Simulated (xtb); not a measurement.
C₇H₈CuN, charge -1, doublet, at the geometry of the source list (GFN-xTB shapes and energies of metal compounds can be far from the true ones) (the multiplicity is a formal guess); GFN2-xTB (xtb).

The xtb input:
```
$ xtb mol.xyz --gfn 2 --chrg -1 --uhf 1 --json

# file mol.xyz
17

Cu    -0.15700000    -0.05940000    -0.22970000
C     -2.08770000    -0.64720000    -0.99490000
C     -1.12710000    -1.60180000    -1.39060000
C     -0.17370000    -0.95050000    -2.20060000
C     -0.54490000     0.40630000    -2.30600000
C     -1.72780000     0.59380000    -1.56120000
H     -2.98270000    -0.84810000    -0.42900000
H     -1.16110000    -2.65790000    -1.17820000
H      0.64870000    -1.42200000    -2.71350000
H     -0.05480000     1.14980000    -2.91310000
H     -2.29980000     1.50530000    -1.50130000
C      2.20380000     0.85620000     3.28850000
N      1.44550000     0.56290000     2.16050000
C      0.81160000     0.31330000     1.21620000
H      2.13080000     1.92260000     3.50960000
H      3.24720000     0.59390000     3.10520000
H      1.82920000     0.28290000     4.13840000
```

**Question.** Predict the main parts of the log of this xtb run.

**Answer.** 
```
   ID    Z sym.   atoms
    1   29 Cu     1
    2    6 C      2-6, 12, 14
    3    1 H      7-11, 15-17
    4    7 N      13

           -------------------------------------------------
          |                Calculation Setup                |
           -------------------------------------------------

molecular fragmentation (1/2 indicates fragments):
11111111111222222
# atoms in fragment 1/2:    11     6
 fragment masses (1/2) :      128.64       41.05
CMA distance (Bohr)    :   7.657
constraining FC (au)   :  0.0500

           -------------------------------------------------
          |                 G F N 2 - x T B                 |
           -------------------------------------------------

          ...................................................
          :                      SETUP                      :
          :.................................................:
          :  # basis functions                  50          :
          :  # atomic orbitals                  49          :
          :  # shells                           27          :
          :  # electrons                        53          :
          :  max. iterations                   250          :
          :  Hamiltonian                  GFN2-xTB          :
          :  restarted?                      false          :
          :  GBSA solvation                  false          :
          :  PC potential                    false          :
          :  electronic temp.          300.0000000     K    :
          :  accuracy                    1.0000000          :
          :  -> integral cutoff          0.2500000E+02      :
          :  -> integral neglect         0.1000000E-07      :
          :  -> SCF convergence          0.1000000E-05 Eh   :
          :  -> wf. convergence          0.1000000E-03 e    :
          :  Broyden damping             0.4000000          :
          :  net charge                         -1          :
          :  unpaired electrons                  1          :
          ...................................................

 iter      E             dE          RMSdq      gap      omega  full diag
   1    -26.2185167 -0.262185E+02  0.391E+00    0.00       0.0  T
   2    -25.9709797  0.247537E+00  0.446E+00    0.01       1.0  T
   3    -26.2962614 -0.325282E+00  0.209E+00    0.00       1.0  T
   4    -26.3117294 -0.154680E-01  0.112E+00    0.00       1.0  T
   5    -26.3138644 -0.213505E-02  0.560E-01    0.00       1.0  T
   6    -26.3141682 -0.303814E-03  0.245E-01    0.00       1.0  T
   7    -26.3141756 -0.734790E-05  0.123E-01    0.00       1.0  T
   8    -26.3142702 -0.946695E-04  0.524E-02    0.00       1.0  T
   9    -26.3142831 -0.128790E-04  0.210E-02    0.00       1.2  T
  10    -26.3142833 -0.180754E-06  0.142E-02    0.00       1.7  T
  11    -26.3142848 -0.151670E-05  0.633E-03    0.00       3.8  T
  12    -26.3142850 -0.161363E-06  0.194E-03    0.00      12.5  T
  13    -26.3142850 -0.101618E-07  0.138E-03    0.00      17.5  T
  14    -26.3142850 -0.247964E-07  0.437E-04    0.00      55.5  T
  15    -26.3142850 -0.155327E-08  0.248E-04    0.00      97.9  T

   *** convergence criteria satisfied after 15 iterations ***

         :::::::::::::::::::::::::::::::::::::::::::::::::::::
         ::                     SUMMARY                     ::
         :::::::::::::::::::::::::::::::::::::::::::::::::::::
         :: total energy             -25.900456735590 Eh    ::
         :: gradient norm              0.230343537326 Eh/a0 ::
         :: HOMO-LUMO gap              0.000074760336 eV    ::
         ::.................................................::
         :: SCC energy               -26.314273787193 Eh    ::
         :: -> isotropic ES            0.104323237610 Eh    ::
         :: -> anisotropic ES          0.015622183539 Eh    ::
         :: -> anisotropic XC          0.004637681413 Eh    ::
         :: -> dispersion             -0.013183327983 Eh    ::
[...]
                  HL-Gap            0.0000027 Eh            0.0001 eV
             Fermi-level           -0.0201985 Eh           -0.5496 eV

     #   Z          covCN         q      C6AA      α(0)
     1  29 Cu       4.435    -0.031   149.937    27.882
     2   6 C        3.730    -0.072    21.972     6.691
     3   6 C        3.728    -0.072    21.978     6.693
     4   6 C        3.725    -0.072    21.985     6.695
     5   6 C        3.725    -0.072    21.985     6.695
     6   6 C        3.728    -0.072    21.975     6.692
     7   1 H        0.926    -0.049     4.071     3.155
     8   1 H        0.926    -0.049     4.074     3.156
     9   1 H        0.926    -0.049     4.076     3.157
    10   1 H        0.926    -0.049     4.074     3.156
    11   1 H        0.926    -0.049     4.071     3.155
    12   6 C        3.684     0.004    20.706     6.515
    13   7 N        1.821    -0.207    26.316     7.601
    14   6 C        1.796    -0.168    36.041     9.702
    15   1 H        0.924     0.002     3.021     2.718
    16   1 H        0.924     0.002     3.021     2.718
    17   1 H        0.924     0.002     3.021     2.718

 Mol. C6AA /au·bohr⁶  :       4356.860560
 Mol. C8AA /au·bohr⁸  :     133882.882335
 Mol. α(0) /au        :        109.101828

Wiberg/Mayer (AO) data.
largest (>0.10) Wiberg bond orders for each atom

 ---------------------------------------------------------------------------
     #   Z sym  total        # sym  WBO       # sym  WBO       # sym  WBO
 ---------------------------------------------------------------------------
     1  29 Cu   1.784 --    14 C    0.951     2 C    0.150     6 C    0.149
                             3 C    0.149     5 C    0.148     4 C    0.147
     2   6 C    3.967 --     3 C    1.334     6 C    1.334     7 H    0.971
                             1 Cu   0.150
     3   6 C    3.967 --     4 C    1.335     2 C    1.334     8 H    0.971
                             1 Cu   0.149
     4   6 C    3.966 --     3 C    1.335     5 C    1.335     9 H    0.971
                             1 Cu   0.147
     5   6 C    3.966 --     4 C    1.335     6 C    1.334    10 H    0.971
                             1 Cu   0.148
     6   6 C    3.967 --     5 C    1.334     2 C    1.334    11 H    0.971
                             1 Cu   0.149
     7   1 H    0.998 --     2 C    0.971
     8   1 H    0.998 --     3 C    0.971
     9   1 H    0.998 --     4 C    0.971
    10   1 H    0.998 --     5 C    0.971
    11   1 H    0.998 --     6 C    0.971
    12   6 C    3.993 --    13 N    1.056    15 H    0.965    17 H    0.965
                            16 H    0.965
    13   7 N    3.144 --    14 C    2.011    12 C    1.056
    14   6 C    3.104 --    13 N    2.011     1 Cu   0.951
    15   1 H    0.987 --    12 C    0.965
    16   1 H    0.987 --    12 C    0.965
    17   1 H    0.987 --    12 C    0.965
 ---------------------------------------------------------------------------

Topologies differ in total number of bonds
Writing topology from bond orders to xtbtopo.mol

molecular dipole:
                 x           y           z       tot (Debye)
 q only:        0.547       0.214       0.817
   full:        0.131       0.050       0.194       0.608
molecular quadrupole (traceless):
                xx          xy          yy          xz          yz          zz
 q only:        0.710      -2.116       5.328      -8.141      -3.168      -6.038
  q+dip:        0.709      -2.059       5.180      -7.918      -3.091      -5.889
   full:        0.690      -2.019       5.085      -7.770      -3.029      -5.775

           -------------------------------------------------
          | TOTAL ENERGY              -25.900456735590 Eh   |
          | GRADIENT NORM               0.230343537326 Eh/α |
          | HOMO-LUMO GAP               0.000074760336 eV   |
           -------------------------------------------------

normal termination of xtb
```
